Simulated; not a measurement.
Reactions of C4H10S (`CCCCS`).

Gas-phase electronic energies from the program, PBE0-D4/def2-TZVP geometries. CBS: MP2 limit from def2 TZ/QZ plus the TZ coupled-cluster correction, frozen cores. This one scheme is used for every species. DFT in def2-TZVPP. For Se outer-core shells are correlated without core-valence functions, which leaves a few kJ/mol of doubt a bond. Scalar relativity is left out up to krypton. Each species was taken in one conformer, which may not be the lowest.

```tsv
reaction	ωB97X-V (eV)
`CCCCS` + `BB` → `BBCC` + `CCS`	-0.36
`CCCCS` + CH₃OH → `OCCCS` + `CC`	-0.10
`CCCCS` + `SS` → `CCSS` + `CCS`	-0.08
`CCCCS` + `N#CC[SeH]` → `C[Se]CC#N` + `CCCS`	-0.11
`CCCCS` + HCl → `CCCCl` + CH₃SH	0.18
`CCCCS` + `C=CC(=O)O` → `C=CC(=O)OCCCC` + H₂S	0.18
`CCCCS` + `OCF` → `CCCOCF` + CH₃SH	0.33
`CCCCS` + `FC1N[SiH2]1` → `CN1[SiH2]C1F` + `CCCS`	0.22
`CCCCS` + H₂ → `CCCC` + H₂S	-0.72
`CCCCS` + `F[SiH]1CN1` → `F[SiH]1CN1CS` + `CCC`	0.11
```

(1) Give the CCSD(T)/CBS values in the same order. (Best estimate.)

Largest T1 diagnostic: 0.015, for `C=CC(=O)O`.

Results:

(1) Computed: -0.36, -0.08, -0.09, -0.12, 0.23, 0.23, 0.41, 0.25, -0.70, 0.13 eV.

Wall-clock times of runs on species here: PBE0-D4/def2-TZVP vibrational analysis (20 runs), 0.15 s to 4.7 min each. They ran on 2 to 4 threads of various AMD EPYC, Arm Neoverse and Intel Xeon processors (where recorded). Some shared hosts; development build.
